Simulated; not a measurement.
Th34+, 56 electrons, occupied as [Xe] 6s2 (not the ground configuration). Method: Dirac Kohn-Sham, PBE, spin-unpolarised, spherical densities, point nucleus; computed with a radial shooting solver on a logarithmic mesh with Libxc functionals.

Unscreened Slater integrals over Kohn-Sham orbitals (eV). Large and small components are both included.

integral          value
F0(6s1/2,6s1/2)  26.091
F0(6s1/2,5p3/2)  30.026
G1(6s1/2,5p3/2)  3.3047
F0(6s1/2,5p1/2)  30.551
G1(6s1/2,5p1/2)  3.0575
F0(6s1/2,5s1/2)  30.623
G0(6s1/2,5s1/2)  2.2558
F0(5p3/2,5p3/2)  39.076
F2(5p3/2,5p3/2)  20.790
F0(5p3/2,5p1/2)  40.379
G2(5p3/2,5p1/2)  20.477
F0(5p3/2,5s1/2)  40.570
G1(5p3/2,5s1/2)  26.514
F0(5p1/2,5p1/2)  41.917
F0(5p1/2,5s1/2)  42.135
G1(5p1/2,5s1/2)  28.828
F0(5s1/2,5s1/2)  42.367

Cost: the run behind this needed 0.21 s on one thread of Intel Xeon Platinum 8259CL. The host was shared with other jobs.
